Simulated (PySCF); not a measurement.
An unknown shows these calculated signals:

1H NMR (600 MHz, computed): δ 5.74 (t, 1H), 4.86 (m, 2H), 4.11 (s, 2H), 4.09 (s, 6H), 3.59 (s, 3H).

13C{1H} NMR (computed): δ 177.4 (C), 125.6 (CH), 77.6 (CH2), 59.8 (CH3), 12.1 (C).

[PySCF: shielding tensors at PBE0/pcSseg-1 (GIAO); geometry: GFN2-xTB; one averaged value for each set of equivalent atoms; single conformer; no relativistic terms; no solvent model]

Scale: 1H, 13C against TMS (reference shieldings calculated alike).

Question: Which of these does the molecule contain: an aldehyde, an S-methyl group, a methoxy group, a tert-butyl group, a Si–H bond, a non-aromatic C=C double bond?

Answer: 
- An aldehyde: no.
- An S-methyl group: no.
- A methoxy group: yes (δC 59.8; δH 3.59 (s)).
- A tert-butyl group: no.
- A Si–H bond: yes (δH 4.86 (m)).
- A non-aromatic C=C double bond: yes.

The data belong to SMILES COCC1=C[SiH2]C1([SiH3])[SiH3], C5H14OSi3; they needn't prove each group on their own.

Carbon signals by region: 1 in the far downfield region (above 160 ppm), 1 in the sp2 and nitrile region (100–160 ppm), 2 at 50–100 ppm, 1 below 50 ppm. Above 160 ppm: 177.4, fully substituted alkene carbon.

Shifts are as computed. Against solution values, carbons near 30 ppm lie about +3 ppm off and those near 130 ppm about +5 ppm. Of 1211 compounds with measured shifts, 218 miss one by over three times the rms of a fit or turn the order of signals round; such compounds aren't used in these exercises. No couplings were computed; multiplicities are counted from neighbouring protons, with m where these are inequivalent, close in shift, in a saturated or five-membered ring or joined by F or P, and br s for small geminal =CH2 splittings.

Timing: the PBE0/pcSseg-1 NMR shielding run behind this (23 atoms in its input) took 93 s (wall time) on one thread of Arm Neoverse V2, with a peak memory of 1.1 GiB. The host was shared with other jobs, which can slow a run.
